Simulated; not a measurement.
An input meant for TeAu₂⁺ (charge 1, quartet; atoms displaced at random, 0.08 Å in each coordinate).

```yaml
crystal:
  periodic: [false, false, false]
  atoms:
    - {symbol: Au, position_ang: [-1.641809, 0.054777, 0.708525]}
    - {symbol: Au, position_ang: [1.895284, -0.456850, 0.523424]}
    - {symbol: Te, position_ang: [-0.021811, 0.452748, -1.217719]}
basis:
  gaussian: {orbitals: def2-SVPD, fitting: {mean_field: cc-pVTZ-jkfit}, nuclear_model: gaussian}
total_charge: 1
magnetization: {spin_polarized: true, initial_magnetization: 3}
hamiltonian: {xc: {name: HF}}
```

```sh
$ dft run in.yaml --threads 4 --pin off --events-out ev --progress --plain --max-ram 3916MiB
```

(1) Predict how the program answers.

Results:

(1) The input was rejected before any iteration.
```
Functional definition: HF
Error: [file] the basis set cc-pVTZ-JKFIT has no functions for Au
```

Timing: the run behind this (3 atoms in its input) lasted 0.05 s of wall time on 4 threads of Arm Neoverse V2. The host was shared, so the time is rough. The program was a development build.
